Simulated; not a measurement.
Reactions of `CCF`.

Computed with an electronic-structure code on PBE0-D4/def2-TZVP structures; ΔE is electronic, products minus reactants. CBS: MP2 limit from def2 TZ/QZ plus the TZ coupled-cluster correction, frozen cores. This one scheme is used for every species. Functionals use def2-TZVPP. def2 core potentials past Kr. For I, Sb, Se, Sn outer-core shells are correlated without core-valence functions, which leaves a few kJ/mol of doubt a bond. Scalar relativity is left out up to krypton. Each species was taken in one conformer, which may not be the lowest.

| reaction | CCSD(T)/CBS(def2) (kJ/mol) |
| --- | --- |
| `CCF` + `BN[SiH3]` → `BN([SiH3])CC` + H–F | -16 |
| `CCF` + `[OH][SbH][SiH3]` → `CC[O][SbH][SiH3]` + H–F | -2 |
| `CCF` + HI → `FCI` + CH₄ | ? |
| `CCF` + `FB(F)[SeH]` → `C[Se]B(F)F` + `CF` | 17 |
| `CCF` + `[OH][SnH2][OH]` → `C[O][SnH2][OH]` + `CF` | ? |
| `CCF` + `CC(O)F` → `CC(F)OCF` + CH₄ | 7 |

(1) Fill in the missing values. (Best estimate.)

Largest T1 diagnostic: 0.014, for `[OH][SbH][SiH3]`.

Results:

(1) The program gave: `CCF` + HI → `FCI` + CH₄: +14.6 kJ/mol; `CCF` + `[OH][SnH2][OH]` → `C[O][SnH2][OH]` + `CF`: +81.0 kJ/mol.

Wall times of runs on species here: PBE0-D4/def2-TZVP vibrational analysis (14 runs), 1.2 s to 7.2 min each. They ran on 2 to 4 threads of various Arm Neoverse and Intel Xeon processors (where recorded). Some shared hosts; development build.
